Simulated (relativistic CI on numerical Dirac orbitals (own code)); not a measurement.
# Energy levels of Sg5+

Calculated at this level of theory: Dirac-Coulomb-Breit CI, KLI orbitals optimised for each configuration, QED by a radiative potential, valence Slater integrals scaled by 0.85, P86 correlation energy added to each configuration (own radial code, finite nucleus).

Configurations in the expansion (outside the closed core [Xe] 4f14 5d10 6s2): 5f¹⁴6p⁶6d, 5f¹⁴6p⁶7s, 5f¹⁴6p⁶7p, 5f¹⁴6p⁶6f, 5f¹⁴6p⁶6g, 5f¹⁴6p⁶8s, 5f¹⁴6p⁶7d, 5f¹⁴6p⁵6d², 5f¹⁴6p⁶8p, 5f¹³6p⁶6d², 5f¹³6p⁶6d7s, 5f¹⁴6p⁶7f, 5f¹⁴6p⁶8d. Double excitations out of closed p, d and f shells are left out; levels of such configurations are missing from the list, as are those of other unlisted configurations, and high levels can miss mixing partners.

The lowest level is 5f¹⁴6p⁶6d ²D3/2, with 100 % of that term; Hund's rules for 5f¹⁴6p⁶6d give ²D with J = 3/2, in agreement.

| No. | Configuration | Term | J | E (cm⁻¹) | % | jj configuration (%) |
| --- | --- | --- | --- | --- | --- | --- |
| 1 | 5f¹⁴6p⁶6d | ²D | 3/2 | 0.0 | 100 | 6d3/2 (100) |
| 2 | 5f¹⁴6p⁶6d | ²D | 5/2 | 14699.8 | 100 | 6d5/2 (100) |
| 3 | 5f¹⁴6p⁶7s | ²S | 1/2 | 39366.3 | 100 | 7s (100) |
| 4 | 5f¹⁴6p⁶7p | ²P° | 1/2 | 106389.7 | 99 | 7p1/2 (99) |
| 5 | 5f¹⁴6p⁶7p | ²P° | 3/2 | 148180.0 | 100 | 7p3/2 (100) |
| 6 | 5f¹⁴6p⁶6f | ²F° | 5/2 | 229707.1 | 96 | 6f5/2 (96) |
| 7 | 5f¹⁴6p⁶6f | ²F° | 7/2 | 231024.6 | 96 | 6f7/2 (96) |
| 8 | 5f¹⁴6p⁶7d | ²D | 3/2 | 232990.8 | 100 | 7d3/2 (100) |
| 9 | 5f¹⁴6p⁶8s | ²S | 1/2 | 236044.6 | 100 | 8s (100) |
| 10 | 5f¹³6d²(3F) | ⁴F° | 7/2 | 236124.5 | 34 | 5f7/2^7 6d3/2^2 (94) |
| 11 | 5f¹³6d²(3F) | ⁴D° | 5/2 | 236987.6 | 36 | 5f7/2^7 6d3/2^2 (88) |
| 12 | 5f¹³6d²(3F) | ⁴P° | 3/2 | 237408.4 | 38 | 5f7/2^7 6d3/2^2 (89) |
| 13 | 5f¹⁴6p⁶7d | ²D | 5/2 | 238333.6 | 100 | 7d5/2 (100) |
| 14 | 5f¹³6d²(3F) | ²I° | 11/2 | 240092.2 | 42 | 5f7/2^7 6d3/2^2 (95) |
| 15 | 5f¹³6d²(3F) | ⁴H° | 9/2 | 240885.4 | 28 | 5f7/2^7 6d3/2^2 (96) |
| 16 | 5f¹³6d²(3P) | ⁴F° | 9/2 | 249596.3 | 73 | 5f7/2^7 6d3/2 6d5/2 (92) |
| 17 | 5f¹³6d²(3F) | ⁴P° | 1/2 | 250470.0 | 34 | 5f7/2^7 6d3/2 6d5/2 (96) |
| 18 | 5f¹³6d²(3F) | ⁴P° | 5/2 | 251600.6 | 34 | 5f7/2^7 6d3/2 6d5/2 (88) |
| 19 | 5f¹³6d²(3F) | ⁴D° | 7/2 | 252254.3 | 44 | 5f7/2^7 6d3/2 6d5/2 (89) |
| 20 | 5f¹³6d²(3F) | ⁴I° | 13/2 | 252855.3 | 65 | 5f7/2^7 6d3/2 6d5/2 (100) |
| 21 | 5f¹³6d²(3F) | ⁴S° | 3/2 | 252860.7 | 25 | 5f7/2^7 6d3/2 6d5/2 (96) |
| 22 | 5f¹³6d²(3P) | ⁴F° | 7/2 | 254076.7 | 28 | 5f7/2^7 6d3/2 6d5/2 (50) |
| 23 | 5f¹³6d²(3F) | ⁴H° | 11/2 | 254582.8 | 51 | 5f7/2^7 6d3/2 6d5/2 (99) |
| 24 | 5f¹³6d²(3P) | ²G° | 7/2 | 257795.2 | 32 | 5f7/2^7 6d3/2 6d5/2 (45) |
| 25 | 5f¹³6d²(1G) | ²P° | 3/2 | 257821.0 | 35 | 5f7/2^7 6d3/2 6d5/2 (79) |
| 26 | 5f¹³6d²(3F) | ²H° | 9/2 | 257913.2 | 30 | 5f7/2^7 6d3/2 6d5/2 (93) |
| 27 | 5f¹³6d²(1G) | ²K° | 15/2 | 258061.3 | 53 | 5f7/2^7 6d3/2 6d5/2 (92) |
| 28 | 5f¹³6d²(1G) | ²P° | 1/2 | 258558.7 | 47 | 5f7/2^7 6d3/2 6d5/2 (62) |
| 29 | 5f¹³6d²(3P) | ⁴G° | 11/2 | 258787.2 | 38 | 5f7/2^7 6d3/2 6d5/2 (88) |
| 30 | 5f¹³6d²(1D) | ²D° | 5/2 | 258821.9 | 43 | 5f7/2^7 6d3/2 6d5/2 (72) |

Energies count from the lowest computed level; ° marks odd parity. Percentages are summed over parent terms; the parents shown are those of the largest component, closed shells are left out there. Filled j subshells are mostly left out of the jj labels.

The mean weight of the leading LS term, summed over parents, in these 30 levels is 60 %, and that of the leading jj configuration (from the same eigenvectors) 90 %, so jj coupling describes them better and the LS labels are nominal.

At this charge configurations can still be misplaced by up to about 7 % of their energy. Levels and lines within the n = 5 or 6 shells can be off by up to 10 % or somewhat more, and those that change n by about 2 %, since core polarisation is missing. Levels that differ in their count of f electrons can be misplaced by several ten thousand cm⁻¹, since the correlation energy of f electrons is missing or only estimated; rates across such gaps can be off by orders of magnitude.

LS names give the leading component of a level, which can be under half, so a name can repeat, a term be missing and a line seem to break the LS rules.

The calculation behind this took 2.8 s of wall time on one thread of Arm Neoverse N1. The host was shared, so the time is rough.
